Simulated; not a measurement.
The gradient vanishes at this geometry of H6Si3.

```xyz
9

Si     0.3433     0.9084    -0.0775
Si     2.0728    -0.3967     0.0080
Si    -1.7486    -0.1053     0.0133
H      0.4935     2.2590     0.5489
H      3.4730     0.1213     0.0387
H      1.9810    -1.7640    -0.5830
H     -2.3359    -0.0730     1.3896
H     -2.7042     0.5754    -0.9160
H     -1.5750    -1.5251    -0.4219
```
Charge 0, spin multiplicity 1.

**Question.** Minimum or saddle, according to PBE-D3(BJ)/def2-TZVP, restricted as run?

**Answer.** Minimum. Harmonic wavenumbers (cm⁻¹): 86, 95, 185, 342, 403, 411 (the lowest ones). The finite-difference Hessian keeps the D3 coordination weights fixed. Another start of this set ends 47.7 kJ/mol lower at this level ([SiH2]1[SiH2][SiH2]1; D3h).
